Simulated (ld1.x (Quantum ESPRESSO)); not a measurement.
# Pseudopotential generation for uranium (U): ultrasoft, PBE, fully relativistic.

- Element: uranium (U)
- Generator: ld1.x (Quantum ESPRESSO) 7.5
- Type: ultrasoft
- Functional: PBE
- Relativity: fully relativistic
- Frozen core: [Xe] 4f14 5d10
- Valence charge: 14
- Reference configuration: 5f3 6s2 6p6 6d1 7s2 7p0
- Partial waves: 6s (bound): rcut 1.85, rcutus 2.30 bohr; 7s (bound): rcut 1.85, rcutus 2.30 bohr; 6p (bound): rcut 2.35, rcutus 2.60 bohr; 7p (bound, empty): rcut 2.35, rcutus 2.60 bohr; 6d (bound): rcut 2.75, rcutus 3.15 bohr; 6d channel at 2.65 Ry: rcut 2.75, rcutus 3.15 bohr; 5f (bound): rc 0.50 bohr; 5f channel at 0.05 Ry: rc 0.50 bohr
- Local potential: all-electron potential smoothed inside 2.90 bohr (lloc = -1)
- Core correction: Bessel-smoothed model core inside 0.25 bohr
- Augmentation charge: PSQ, inside the norm-conserving radii

Open shells are filled in proportion to 2j + 1 (rel_dist='average').

All-electron outer shells of the reference configuration (PBE, scalar-relativistic, ld1.x):

```
shell  level (eV)  outermost node (bohr)  outermost maximum (bohr)
   5p     -207.22                   0.41                      0.71
   5d      -98.98                   0.43                      0.80
   6s      -47.86                   0.78                      1.35
   6p      -23.24                   0.89                      1.61
   7s       -4.23                   1.75                      3.50
   5f       -3.34                   0.44                      1.05
   6d       -2.33                   1.07                      2.41
   7p       -1.15                   2.22                      4.97
```

Problem. Is a potential produced?

Solution. No. ld1.x (Quantum ESPRESSO) 7.5 stopped with "find_q: too many iterations": no Bessel wave vectors were found that match the logarithmic derivative at the chosen radius.

The run behind this lasted 0.65 s of wall time on one thread (processor not recorded).
